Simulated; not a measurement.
A made-up structure of C₂H₅NSi, closed shell:

```
9
angstrom
N -0.2282 1.3056 -1.0789
Si 0.5339 0.2026 -0.0338
C -0.0323 -1.4698 0.2779
C -0.2764 -0.6501 1.3191
H 0.2774 2.0383 -1.5444
H -1.2083 1.2925 -1.2997
H 1.9615 0.5908 -0.0053
H 1.4044 1.3161 0.1027
H -0.7699 -0.7949 2.2751
```

It is relaxed with PBE-D4/def2-SVP and then PBE0-D4/def2-TZVP. Atoms count as bonded within 1.22 times the sum of their covalent radii (H–H: 0.88 Å). The end point is not checked to be a true minimum.

(1) Does its bonding change? (Judge from chemistry; the calculation decides.)

Answers

(1) Computed: Yes. Formed: none; broken: Si2–C4.

Where it ends: The first stage lowers the energy by 5.45 eV in 25 steps. It ends as C₂H₅NSi (C#C[SiH2]N):
| atom | x (Å) | y (Å) | z (Å) |
| --- | --- | --- | --- |
| N1 | -0.1816 | 1.3000 | -1.3631 |
| Si2 | 0.8892 | 0.7434 | -0.1515 |
| C3 | 0.0071 | -0.4147 | 0.9549 |
| C4 | -0.5697 | -1.1610 | 1.7070 |
| H5 | 0.1716 | 1.5786 | -2.2628 |
| H6 | -1.0402 | 1.7721 | -1.1343 |
| H7 | 2.0017 | 0.0459 | -0.8417 |
| H8 | 1.4633 | 1.7917 | 0.7368 |
| H9 | -1.0790 | -1.8250 | 2.3673 |

For scale, one of the runs: PBE0-D4/def2-TZVP relaxation, 160 basis functions, launched by `dft run in.yaml --threads 2 --pin off --events-out ev --progress --plain --max-ram 4352MiB`. Hardware: 2 CPU threads of an Arm Neoverse V1, shared host. Wall time about 45 s.
